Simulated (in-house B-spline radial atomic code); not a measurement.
## Bh⁸⁺: [He] 2s2 (2p1/2)1 (2p3/2)4 3s2 3p6 3d10 4s2 4p6 4d10 4f14 5s2 5p6 5d10 5f14 6s2 6p6 (with a hole in an inner shell)

All numbers are computed (Dirac-Hartree-Fock, average of the jj configuration; Fermi nucleus of rms radius 5.97332 fm) with a B-spline radial code for spherical atoms, not measured.

Effective charges: Z_r = [3n² - l(l+1)]/(2<r>) from the radius, Z_e = n√(-2ε) from the energy, and Slater's rules. Values are occupation-weighted means over j. An effective charge above Z reflects the relativistic contraction of the inner shells.

```json
{"shell": "1s", "electrons": "2", "ε (eV)": "-171170", "<r> (bohr)": "0.01069", "Z_r": "140.36", "Z_e": "112.16", "Slater": "106.70"}
{"shell": "2s", "electrons": "2", "ε (eV)": "-34573", "<r> (bohr)": "0.04376", "Z_r": "137.12", "Z_e": "100.82", "Slater": "103.20"}
{"shell": "2p", "electrons": "5", "ε (eV)": "-26855", "<r> (bohr)": "0.04435", "Z_r": "112.75", "Z_e": "88.85", "Slater": "103.20"}
{"shell": "3s", "electrons": "2", "ε (eV)": "-9373.3", "<r> (bohr)": "0.1149", "Z_r": "117.53", "Z_e": "78.74", "Slater": "96.60"}
{"shell": "3p", "electrons": "6", "ε (eV)": "-7533.8", "<r> (bohr)": "0.1212", "Z_r": "103.12", "Z_e": "70.59", "Slater": "96.60"}
{"shell": "3d", "electrons": "10", "ε (eV)": "-5903", "<r> (bohr)": "0.1134", "Z_r": "92.55", "Z_e": "62.49", "Slater": "86.85"}
{"shell": "4s", "electrons": "2", "ε (eV)": "-2746.5", "<r> (bohr)": "0.2465", "Z_r": "97.38", "Z_e": "56.83", "Slater": "80.25"}
{"shell": "4p", "electrons": "6", "ε (eV)": "-2129.9", "<r> (bohr)": "0.2687", "Z_r": "85.59", "Z_e": "50.05", "Slater": "80.25"}
{"shell": "4d", "electrons": "10", "ε (eV)": "-1518.5", "<r> (bohr)": "0.2803", "Z_r": "74.93", "Z_e": "42.26", "Slater": "68.85"}
{"shell": "4f", "electrons": "14", "ε (eV)": "-986.18", "<r> (bohr)": "0.2675", "Z_r": "67.29", "Z_e": "34.05", "Slater": "57.45"}
{"shell": "5s", "electrons": "2", "ε (eV)": "-779.71", "<r> (bohr)": "0.4949", "Z_r": "75.78", "Z_e": "37.85", "Slater": "50.35"}
{"shell": "5p", "electrons": "6", "ε (eV)": "-571.78", "<r> (bohr)": "0.5579", "Z_r": "65.42", "Z_e": "32.41", "Slater": "50.35"}
{"shell": "5d", "electrons": "10", "ε (eV)": "-353.02", "<r> (bohr)": "0.6399", "Z_r": "53.91", "Z_e": "25.47", "Slater": "36.85"}
{"shell": "6s", "electrons": "2", "ε (eV)": "-221.77", "<r> (bohr)": "1.028", "Z_r": "52.51", "Z_e": "24.22", "Slater": "18.35"}
{"shell": "5f", "electrons": "14", "ε (eV)": "-161.01", "<r> (bohr)": "0.7846", "Z_r": "40.15", "Z_e": "17.20", "Slater": "25.45"}
{"shell": "6p", "electrons": "6", "ε (eV)": "-160.3", "<r> (bohr)": "1.217", "Z_r": "43.54", "Z_e": "20.59", "Slater": "18.35"}
```

The least bound orbital is 6p3/2 at -148.7 eV, and it is also the most diffuse (<r> = 1.28 bohr). The part-filled 2p shell lies below the filled 6p shell in orbital energy.

For the 1s electron the small component carries 18.3 % of the norm, the zero-frequency Breit interaction raises the level by 827 eV, self-energy by 673.5 eV, and vacuum polarisation lowers it by 216.2 eV.

The calculation behind this took 1.5 s (wall time) on one thread (processor not recorded).
